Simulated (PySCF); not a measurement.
Highest orbital energy against ionisation energy along the noble gases

Calculated with PySCF 2.14, no spin-orbit coupling. Each cell gives −ε(HOMO) / ΔSCF in eV; NIST values include spin-orbit coupling, (s) semi-empirical, (t) theoretical.

```
                                                                                species              UHF              LDA              PBE             PBE0           r2SCAN  NIST (lowest levels)
   Ne²⁺ (x2c-TZVPPall with one added diffuse shell each of s, p, d type, spin-free X2C)  64.135 / 61.848  52.124 / 63.627  52.535 / 63.878  55.744 / 63.736  53.390 / 63.619                63.423
   Ar²⁺ (x2c-TZVPPall with one added diffuse shell each of s, p, d type, spin-free X2C)  40.410 / 39.373  34.088 / 40.839  34.155 / 40.730  36.005 / 40.722  34.564 / 40.677    40.735 ± 0.012 (s)
   Kr²⁺ (x2c-TZVPPall with one added diffuse shell each of s, p, d type, spin-free X2C)  35.147 / 34.339  29.984 / 35.837  29.868 / 35.531  31.474 / 35.550  30.312 / 35.636         35.838 ± 0.02
Xe²⁺ (x2c-TZVPPall with one added diffuse shell each of s, p, d, f type, spin-free X2C)  29.996 / 29.319  25.887 / 30.807  25.701 / 30.459  27.048 / 30.474  26.008 / 30.455      31.05 ± 0.04 (s)
Rn²⁺ (x2c-TZVPPall with one added diffuse shell each of s, p, d, f type, spin-free X2C)  28.169 / 27.549  24.423 / 29.074  24.189 / 28.689  25.457 / 28.700  24.457 / 28.617          29.4 ± 1 (s)
```

Task: How far is −ε(HOMO) from ΔSCF on average for each method, and why?

Result: UHF 1.09 eV; LDA -6.74 eV; PBE -6.57 eV; PBE0 -4.69 eV; r2SCAN -6.06 eV. Hartree-Fock orbital energies lack relaxation and so exceed the ΔSCF value; semilocal functionals have convex E(N) from self-interaction, so their HOMO lies far too high; exact exchange moves hybrids part of the way back.
